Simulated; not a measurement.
Reactions of `N[SiH2][SiH2]Cl`.

Isolated molecules relaxed with PBE0-D4/def2-TZVP; ΔE leaves out vibrations. CBS: MP2 limit from def2 TZ/QZ plus the TZ coupled-cluster correction, frozen cores. This one scheme is used for every species. Functionals use def2-TZVPP. Elements past krypton have def2 core potentials. For In outer-core shells are correlated without core-valence functions, which leaves a few kJ/mol of doubt a bond. Each species was taken in one conformer, which may not be the lowest. Close contacts that the SMILES don't draw, and that count in the energies: In···N 2.39 Å in `N[SiH2][NH][InH2]`.

| reaction | PBE-D4 (eV) | CCSD(T)/CBS(def2) (eV) |
| --- | --- | --- |
| `N[SiH2][SiH2]Cl` + CH₃OH → `CO[SiH2]N` + `[SiH3]Cl` | -0.95 | -1.19 |
| `N[SiH2][SiH2]Cl` + `C[O][AlH2]` → `CO[SiH2]N` + `[AlH2][SiH2]Cl` | 0.30 | 0.26 |
| `N[SiH2][SiH2]Cl` + `O[SiH](Cl)Cl` → `Cl[SiH2]O[SiH](Cl)Cl` + `N[SiH3]` | -0.95 | -1.24 |
| `N[SiH2][SiH2]Cl` + `[NH2][InH2]` → `N[SiH2][NH][InH2]` + `[SiH3]Cl` | -0.77 | -1.11 |
| `N[SiH2][SiH2]Cl` + `BF` → `FB[SiH2]Cl` + `N[SiH3]` | 0.29 | 0.28 |
| `N[SiH2][SiH2]Cl` + `O[SiH](O)F` → `O[SiH](F)O[SiH2]Cl` + `N[SiH3]` | -1.02 | -1.29 |
| `N[SiH2][SiH2]Cl` + CH₃SH → `CS[SiH2][SiH2]N` + HCl | 0.27 | 0.34 |
| `N[SiH2][SiH2]Cl` + `N[Si](O)(F)F` → `N[SiH2]O[Si](N)(F)F` + `[SiH3]Cl` | -1.12 | -1.39 |
| `N[SiH2][SiH2]Cl` + `CC=N` → `C/C=N\[SiH2]Cl` + `N[SiH3]` | -0.40 | -0.52 |
| `N[SiH2][SiH2]Cl` + `CBC(O)(F)F` → `CB[SiH2][SiH2]Cl` + `NC(O)(F)F` | 0.49 | 0.62 |

Largest T1 diagnostic: 0.016, for `[NH2][InH2]`.

Wall-clock times of runs on species here (2 to 14 atoms): PBE-D4/def2-TZVPP single point (25 runs), 0.25 to 7 s each on 2 to 4 threads, plus one NVIDIA H100 GPU for 3 of the runs; PBE0-D4/def2-TZVP vibrational analysis (17 runs), 1.5 s to 4.5 min each on 2 to 4 threads. They ran on various AMD EPYC, Arm Neoverse and Intel Xeon processors (where recorded). Some hosts and some GPUs were shared with other jobs. The program was a development build.
